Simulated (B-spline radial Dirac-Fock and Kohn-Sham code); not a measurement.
## Cf⁴⁺: non-radiative channels of the L3 vacancy

System: the Cf⁴⁺ ion, [Rn] 5f8, inside a Watson sphere of charge -4 and radius 2.7 Å (a model of the Madelung potential; inside it an electron's potential energy is raised by 21.3 eV).

Model: independent-particle rates on relativistic LDA orbitals of the hole state (multipoles up to L = 3, Coulomb Auger matrix elements, transition energies from Dirac-Fock). Program: an atomic code on a B-spline grid. Kinetic energies are configuration averages from the vacuum level; the two-hole energies are estimated from single-hole states.

```
transition  kinetic energy (eV)  width (meV)  share (%)
   L3-M1M3               7891.3          155        3.1
   L3-M2M3               8291.2          267        5.4
   L3-M2M5               9157.7         87.3        1.8
   L3-M3M3               9524.8          285        5.8
   L3-M3M4              10157.4          326        6.6
   L3-M3M5              10401.9          401        8.1
   L3-M4M5              11022.6          863       17.5
   L3-M5M5              11264.0          531       10.8
   L3-M3N2              13057.7         65.4        1.3
   L3-M3N3              13398.4          123        2.5
   L3-M3N4              13696.4         77.4        1.6
   L3-M3N5              13758.1         93.3        1.9
   L3-M5N3              14273.5         72.3        1.5
   L3-M4N5              14396.4          143        2.9
   L3-M5N4              14572.1          174        3.5
   L3-M5N5              14634.9          203        4.1
```

The listed channels hold 78 % of the non-radiative rate. Summed by principal shells, of 4.93 eV in all: LMM 62.0 %, LMN 27.7 %, LMO 5.7 %, LNN 2.8 %, LNO 1.2 %, LMP 0.4 %.

Values without a named source are computed, but for edge energies of neutral atoms, which are taken from tables.
